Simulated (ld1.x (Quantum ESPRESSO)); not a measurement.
Pseudopotential generation for ytterbium: TM, LDA (PZ), fully relativistic.

* Element: ytterbium (Yb)
* Generator: ld1.x (Quantum ESPRESSO) 7.5
* Type: norm-conserving Troullier–Martins (Kleinman–Bylander form)
* Functional: LDA (PZ)
* Relativity: fully relativistic
* Frozen core: [Kr] 4d10
* Valence charge: 24
* Reference configuration: 4f14 5s2 5p6 5d0 6s1 6p0 (charge +1)
* Partial waves: 5s (bound): rc 1.90 bohr; 5p (bound): rc 1.95 bohr; 5d (bound, empty): rc 2.95 bohr; 4f (bound): rc 0.65 bohr
* Local potential: all-electron potential smoothed inside 2.90 bohr (lloc = -2)
* Core correction: Bessel-smoothed model core, default radius (core density twice the valence density)

Open shells are filled in proportion to 2j + 1 (rel_dist='average').

Occupied shells without a wave of their own: 6s. They enter only through the test configuration that unscreens the potential, and ld1.x also counts them in the model core charge.

**Question.** Does this generation succeed?

**Answer.** No. ld1.x (Quantum ESPRESSO) 7.5 stopped with "run_pseudo: Errors in PS-KS equation": the pseudo-atom solver did not find the valence states with the expected number of nodes, which is the usual sign of a ghost state. Before that it printed "Warning: n=1, l=0 expected 0 nodes, found 1".

The calculation behind this lasted 0.94 s of wall time on one thread (processor not recorded).
